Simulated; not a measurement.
Several settings on one geometry of C9H16, a cluster cut from hexagonal diamond (that of the charge 0 singlet, PBE-D4/def2-SVP). The program on 2 threads of AMD EPYC 7R13 on a shared host and a share (18 GiB) of an NVIDIA H100 80GB HBM3; times are rough.

Cartesian coordinates in Å:
```
C 0.002 -1.123 -0.992
C -1.255 -0.429 -0.430
C 0.001 -1.147 1.710
C -1.276 -0.520 1.130
C -1.274 1.031 -0.930
C 1.256 -0.426 -0.430
C 1.277 -0.517 1.130
C 1.272 1.034 -0.930
C -0.002 1.796 -0.536
H 0.003 -2.204 -0.740
H 0.002 -1.065 -2.102
H -2.156 -0.939 -0.831
H 0.003 -2.239 1.500
H 0.001 -1.059 2.817
H -2.157 -1.105 1.467
H -1.412 0.496 1.562
H -1.372 1.025 -2.039
H -2.173 1.556 -0.541
H 2.159 -0.934 -0.830
H 2.159 -1.099 1.468
H 1.410 0.499 1.563
H 1.370 1.028 -2.039
H 2.169 1.561 -0.540
H -0.003 1.973 0.562
H -0.003 2.807 -0.996
```

Totals from different functionals, basis sets or treatments of relativity can't be compared as stabilities.

The 6-31G sets use Cartesian d functions. Correlated methods freeze 9 core orbitals.

The spins typed aren't always the lowest for that charge.

Q: Give the basis size and estimate the energy, ⟨S²⟩ and time of these runs.

| run | method | charge | state | further keys |
| --- | --- | --- | --- | --- |
| 1 | UKS B97/6-31G* | 1 | doublet | forces asked |
| 2 | UKS ωB97X/def2-mTZVPP | 1 | doublet | nuclear_model: gaussian; scf: {omitted_lower_state_checks: [starts]}; forces asked |
| 3 | RKS B2GP-PLYP/6-31G | 0 | singlet | – |

A: 
| run | functions | energy (Eh) | ⟨S²⟩ | wall time |
| --- | --- | --- | --- | --- |
| 1 | 167 | -352.1374 | 0.75 | 25 s |
| 2 | 251 | -352.2579 | 0.75 | 24 s |
| 3 | 113 | -351.7891 | – | 3.5 s |
